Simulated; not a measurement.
Question: All-electron atom: the berkelium ion Bk66+ in [Ar] 3d10 4s2 4p1. Calculated with a radial shooting solver on a logarithmic mesh with Libxc functionals: Dirac Kohn-Sham, PBE, spin-unpolarised, spherical densities, point nucleus; open shells are shared between the two j in proportion to 2j + 1. Some entries of the table are withheld. Estimate them.

| orbital | occ. | eigenvalue (Ry) | <r> (bohr) |
|---|---|---|---|
| 1s1/2 | 2 | -10018.93 | (1) |
| 2s1/2 | 2 | -2159.760 | 0.05182 |
| 2p1/2 | 2 | -2097.419 | 0.04166 |
| 2p3/2 | 4 | -1727.967 | 0.05254 |
| 3s1/2 | 2 | -768.9225 | 0.1332 |
| 3p1/2 | 2 | (2) | (3) |
| 3p3/2 | 4 | (4) | (5) |
| 3d3/2 | 4 | -611.7566 | (6) |
| 3d5/2 | 6 | -593.7302 | (7) |
| 4s1/2 | 2 | -380.2627 | (8) |
| 4p1/2 | 0.333333 | -368.2987 | 0.2578 |
| 4p3/2 | 0.666667 | -336.4433 | 0.2833 |

Answer: 
(1) 1s1/2 <r> (bohr): 0.01257
(2) 3p1/2 eigenvalue (Ry): -741.7754
(3) 3p1/2 <r> (bohr): 0.1246
(4) 3p3/2 eigenvalue (Ry): -651.6732
(5) 3p3/2 <r> (bohr): 0.1428
(6) 3d3/2 <r> (bohr): 0.1223
(7) 3d5/2 <r> (bohr): 0.1276
(8) 4s1/2 <r> (bohr): 0.2634

Timing: the calculation behind this took 0.08 s of wall time on one thread (processor not recorded).
